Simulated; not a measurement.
All-electron atom: K II in [Ar]. Calculated with a radial shooting solver on a logarithmic mesh with Libxc functionals: non-relativistic Kohn-Sham, BLYP, spin-unpolarised, spherical densities, point nucleus.

Normalised radial functions P(r) = r R(r), r in bohr:

r	3p
0.005434	0.0019
0.007726	0.0038
0.01107	0.0076
0.01587	0.0150
0.02275	0.0288
0.03261	0.0540
0.04637	0.0962
0.06646	0.1643
0.09526	0.2595
0.1365	0.3663
0.1957	0.4354
0.2805	0.3815
0.3989	0.1345
0.5717	-0.2959
0.8195	-0.7233
1.175	-0.8908
1.684	-0.7110
2.394	-0.3858
3.431	-0.1307
4.918	-0.0233

3p: eigenvalue -24.753 eV, 1 radial node at r = 0.452 bohr, <r> = 1.43 bohr, 90 % of the charge inside 2.23 bohr.

Cost: the run behind this needed 0.08 s of wall time on one thread (processor not recorded).
